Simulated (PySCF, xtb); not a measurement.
Al(F)(OH)2(OH2) (AlFH4O3), SMILES O.[Al]([OH])([F])[OH] (of its parts, which are bonded in the computed structure), neutral, multiplicity 1.

xtb with GFN2-xTB at its own geometry gives an orbital gap of 8.10 eV and a dipole moment of 3.29 D.

Coordinates come from a B3LYP-D3(BJ)/def2-SVP optimisation. The structure was generated by enumeration; whether it is a known compound was not checked. Other conformers were not sampled.

### Question
What does PBE/def2-TZVP (PySCF) give? (An estimate is asked for; the answer gives what the named calculation found.)

### Answer
gap 5.72 eV (levels -6.84 and -1.12 eV), dipole 2.42 D.
